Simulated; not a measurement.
Series: H-ended zinc-blende InAs [110] rods of face-fused cages. All species are isolated molecules in the gas phase. Each species was relaxed from one start; no search for lower structures was made at this level. In the def2 sets, heavy atoms carry core potentials.

The numbers are results of PBE-D3(BJ)/def2-SVP, not measurements.

| species | HOMO (eV) | dipole moment (D) |
|---|---|---|
| As7In7H20 rod of 2 cages | -5.64 | ___ |
| As11In11H28 rod of 4 cages | -5.20 | 20.00 |
| As15In15H36 rod of 6 cages | -4.92 | 31.58 |
| As19In19H44 rod of 8 cages | ___ | 44.67 |

Question: Complete the blanks.

Answer: 
- As7In7H20 rod of 2 cages, dipole moment (D): 9.81
- As19In19H44 rod of 8 cages, HOMO (eV): -4.71
